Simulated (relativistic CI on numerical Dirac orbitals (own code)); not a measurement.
**Np35+: sensitivity of the levels to the model**

Base calculation: Dirac-Coulomb-Breit CI, orbitals from a KLI potential per configuration, a model potential for QED, unscaled Slater integrals.

CI space (outside the closed core [Ar] 3d10): 4s²4p⁶4d¹⁰4f¹², 4s²4p⁶4d¹⁰4f¹¹5s, 4s²4p⁶4d⁹4f¹³, 4s²4p⁶4d¹⁰4f¹⁰5s², 4s²4p⁶4d⁸4f¹⁴, 4s²4p⁶4d¹⁰4f¹¹5p, 4s²4p⁶4d¹⁰4f¹⁰5s5p, 4s²4p⁵4d¹⁰4f¹³, 4s²4p⁶4d⁹4f¹²5s, 4s²4p⁶4d¹⁰4f¹¹5f, 4s4p⁶4d¹⁰4f¹³, 4s²4p⁴4d¹⁰4f¹⁴, 4s²4p⁶4d⁸4f¹³5s, 4s²4p⁶4d¹⁰4f¹¹6p, 4p⁶4d¹⁰4f¹⁴, 4s4p⁶4d⁹4f¹⁴. Levels of other configurations are missing.

Variants: (1) QED terms removed; (2) configuration mixing switched off. Shifts of the energy above 4s²4p⁶4d¹⁰4f¹² ³H6, in cm⁻¹, for the lowest level and the first level of each name with at least 55 % of one term (blank where a level changes its place among those of its configuration and J or its character, or is not in the variant):

| Level | Base | Δ(1) | Δ(2) |
| --- | --- | --- | --- |
| 4s²4p⁶4d¹⁰4f¹² ³H6 | 0 | 0 | 0 |
| 4s²4p⁶4d¹⁰4f¹² ³F4 | 12746 | +11 | +1638 |
| 4s²4p⁶4d¹⁰4f¹² ³H5 | 95259 | -343 | -44 |
| 4s²4p⁶4d¹⁰4f¹² ³F3 | 114379 | -343 | +1373 |
| 4s²4p⁶4d¹⁰4f¹² ³P0 | 129774 | -32 | +6661 |
| 4s²4p⁶4d¹⁰4f¹² ³P2 | 155515 | -350 | +2790 |
| 4s²4p⁶4d¹⁰4f¹² ¹I6 | 170269 | -333 | +175 |
| 4s²4p⁶4d¹⁰4f¹² ³P1 | 184335 | -343 | +3873 |
| 4s²4p⁶4d¹⁰4f¹² ³H4 | 202943 | -694 | +647 |
| 4s²4p⁶4d¹⁰4f¹² ¹S0 | 346239 | -652 | +9729 |
| 4s²4p⁶4d¹⁰4f¹¹5s ⁵I°8 | 1613966 | -8951 | +273 |
| 4s²4p⁶4d¹⁰4f¹¹5s ³I°7 | 1631722 | -8950 | +275 |
| 4s²4p⁶4d¹⁰4f¹¹5s ⁵I°7 | 1711406 | -9286 | +260 |
| 4s²4p⁶4d¹⁰4f¹¹5s ³D°3 | 1717580 | -8976 | +4217 |

At this charge energies of transitions that change n are usually good to better than 1 %, and those within a shell (Δn = 0) to a few per cent. Terms inside the open d or f shell come out too wide with unscaled integrals, by 10 to 20 % near the neutral atom and by less at high charge.

Ionisation energy from one configuration of each of the two ions, the ground ones as tabulated or assumed: base 1487.08 eV. The NIST ASD value (theoretical) is 1430 ± 70 eV.

LS names give the leading component of a level, which can be under half, so a name can repeat, a term be missing and a line seem to break the LS rules.

Cost: 3 timed runs behind this took 1.4 to 1.7 s of wall time each, on one thread (processor not recorded).
